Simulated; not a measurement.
Reaction (formal exchange of groups at the Si–N bond): `CS[SiH](N)[SiH3]` + `[CH3][InH2]` → `CS[SiH]([SiH3])[CH2][InH2]` + NH₃

Computed with an electronic-structure code on PBE0-D4/def2-TZVP structures; ΔE is electronic, products minus reactants. CBS: MP2 limit from def2 TZ/QZ plus the TZ coupled-cluster correction, frozen cores. This one scheme is used for every species. Functionals use def2-TZVPP. B3LYP here is the variant with VWN-RPA as its local correlation; programs differ in this. Elements past krypton have def2 core potentials. For In outer-core shells are correlated without core-valence functions, which leaves a few kJ/mol of doubt a bond. One conformer a species, not always the lowest. Close contacts that the SMILES don't draw, and that count in the energies: In···S 2.82 Å in `CS[SiH]([SiH3])[CH2][InH2]`.

```csv
level,ΔE (kJ/mol)
r2SCAN-D4,-0.6
B3LYP,25.6
```

What does CCSD(T)/CBS give? (An estimate is asked.)

The calculation gave: -9.7 kJ/mol. The listed levels differ from it by 9.1, 35.3 kJ/mol.

Largest T1 diagnostic among the species: 0.013.

In def2-TZVPP, CCSD(T) changes the Hartree–Fock value by −42.5 kJ/mol (the triples alone add −7.6 kJ/mol) and MP2 changes it by −47.8 kJ/mol. The D4 term adds −17.3 kJ/mol with B3LYP and −9.8 kJ/mol with PBE0; it sums over pairs of atoms, weighted by their polarisabilities, and B3LYP, whose exchange is more repulsive, gets the larger term.

CCSD(T)/CBS has its own doubt, a few kJ/mol and more with outer-core shells, so smaller differences from it don't rank the levels.

Wall times of runs on species here (4 to 17 atoms): PBE0-D4/def2-TZVPP single point (4 runs), 0.46 to 3 s each on 2 threads, plus one NVIDIA H100 GPU for 2 of the runs; PBE0-D4/def2-TZVP vibrational analysis (2 runs), 7.5 to 88 s each on 2 threads. The processor was AMD EPYC 7R13 (where recorded). Some hosts and some GPUs were shared, so the times are rough. The program was a development build.
